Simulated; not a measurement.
The numbers below are computed, except where a source is named.
Trend from Tl2+ to U2+: ionisation energy by Delta-SCF between NIST ground configurations, and size. Code: a radial shooting solver on a logarithmic mesh with Libxc functionals. Model: scalar-relativistic Kohn-Sham, PBE, spin-polarised, spherical densities, point nucleus; open shells are filled with parallel spins first (spin-orbit coupling, left out, can overturn this in heavy ions).

species	configuration	configuration of the ion	IE (eV)	NIST (eV)	kind	-e(HOMO) (eV)	outermost	<r> outermost (bohr)	r at 0.001 e/bohr^3 (bohr)
Tl2+	[Xe] 4f14 5d10 6s1	[Xe] 4f14 5d10	30.369	29.852	exp.	25.804 (6s)	6s	2.27	3.61
Pb2+	[Hg]	[Xe] 4f14 5d10 6s1	32.163	31.937	exp.	27.443 (6s)	6s	2.18	3.68
Bi2+	[Hg] 6p1	[Hg]	23.557	25.571	exp.	19.591 (6p)	6p	2.62	3.92
Po2+	[Hg] 6p2	[Hg] 6p1	26.095	27	semi-emp.	21.858 (6p)	6p	2.47	4.01
At2+	[Hg] 6p3	[Hg] 6p2	28.501	26.58	semi-emp.	24.014 (6p)	6p	2.34	4.01
Rn2+	[Hg] 6p4	[Hg] 6p3	28.525	29	semi-emp.	24.094 (6p)	6p	2.25	4.01
Fr2+	[Hg] 6p5	[Hg] 6p4	31.113	34	semi-emp.	26.428 (6p)	6p	2.15	3.97
Ra2+	[Rn]	[Hg] 6p5	33.588	31	theory	28.659 (6p)	6p	2.06	3.92
Ac2+	[Rn] 7s1	[Rn]	17.707	17.44	semi-emp.	14.999 (7s)	7s	3.69	4.52
Th2+	[Rn] 5f1 6d1	[Rn] 5f1	17.839	18.32	semi-emp.	14.041 (5f)	6d	2.85	4.13
Pa2+	[Rn] 5f2 6d1	[Rn] 5f2	18.268	18.6	semi-emp.	14.479 (6d)	6d	2.78	4.08
U2+	[Rn] 5f4	[Rn] 5f3	20.165	19.8	exp.	14.120 (5f)	6p	1.85	3.83

Reference values: NIST Atomic Spectra Database (exp. = measured, semi-emp. = semi-empirical, theory = theoretical value adopted there). Open shells are spherical and high-spin; term and fine-structure splittings are not resolved. Spin-orbit splitting is averaged out at the scalar-relativistic level.

Timing: 24 timed runs behind this took 0.28 to 0.36 s of wall time each (median 0.32 s), on one thread (processor not recorded).
